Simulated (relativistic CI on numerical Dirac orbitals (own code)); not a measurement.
# Level scheme of Ra⁷⁶⁺

Calculated at this level of theory: Dirac-Coulomb-Breit CI, KLI orbitals optimised for each configuration, model QED (radiative potential, 1s self-energy scaled to tabulated hydrogen-like ionisation energies), unscaled Slater integrals (own radial code, finite nucleus).

Configurations in the expansion (outside the closed core [Ne]): 3s2, 3s.3p, 3p2, 3s.3d, 3d2, 3p.3d, 3p.4s, 3d.4s, 3s.4s, 3s.4p, 3s.4d, 3s.4f, 3s.5s, 3s.5p, 4s2, 3s.5d, 3s.5f, 3s.5g, 3s.6s, 3s.6p, 3s.6d. Levels of other configurations are missing.

```csv
No.,Configuration,Term,J,E (eV),%,Next component (%)
1,3s2,1S,0,0.00,99,
2,3s.3p,3P°,0,186.73,100,
3,3s.3p,3P°,1,207.44,70,30 1P°
4,3p2,3P,0,443.47,68,32 1S
5,3s.3p,3P°,2,1041.10,100,
6,3s.3p,1P°,1,1087.90,70,30 3P°
7,3p2,1D,2,1273.43,50,25 3P
8,3p2,3P,1,1279.24,100,
9,3s.3d,3D,1,1307.17,100,
10,3s.3d,3D,2,1329.19,57,19 1D
11,3s.3d,3D,3,1491.88,100,
12,3p.3d,3F°,2,1507.13,75,20 1D°
13,3s.3d,1D,2,1513.05,67,31 3D
14,3p.3d,3D°,1,1553.05,51,31 1P°
15,3p.3d,3P°,2,1717.00,48,35 3D°
16,3p.3d,3F°,3,1721.65,48,30 1F°
17,3p2,3P,2,2141.77,65,34 1D
18,3p2,1S,0,2166.57,67,32 3P
19,3p.3d,3D°,2,2379.50,52,23 1D°
20,3p.3d,3F°,3,2391.77,51,37 1F°
21,3p.3d,3P°,0,2392.18,100,
22,3p.3d,3P°,1,2392.52,57,38 3D°
23,3p.3d,3F°,4,2549.71,100,
24,3p.3d,3P°,2,2564.14,45,43 1D°
25,3p.3d,3D°,3,2586.40,66,33 1F°
26,3p.3d,1P°,1,2602.84,63,26 3P°
27,3d2,3F,2,2632.19,71,25 1D
28,3d2,3P,0,2666.68,66,34 1S
29,3d2,3F,3,2811.51,100,
30,3d2,3P,2,2826.31,50,27 1D
```

Energies count from the lowest computed level; ° marks odd parity.

The mean weight of the leading LS term, summed over parents, in these 30 levels is 72 %, and that of the leading jj configuration (from the same eigenvectors) 98 %, so jj coupling describes them better and the LS labels are nominal.

At this charge energies of transitions that change n are usually good to better than 1 %, and those within a shell (Δn = 0) to a few per cent.

LS names give the leading component of a level, which can be under half, so a name can repeat, a term be missing and a line seem to break the LS rules.

The run behind this took 1.3 s of wall time on one thread (processor not recorded).
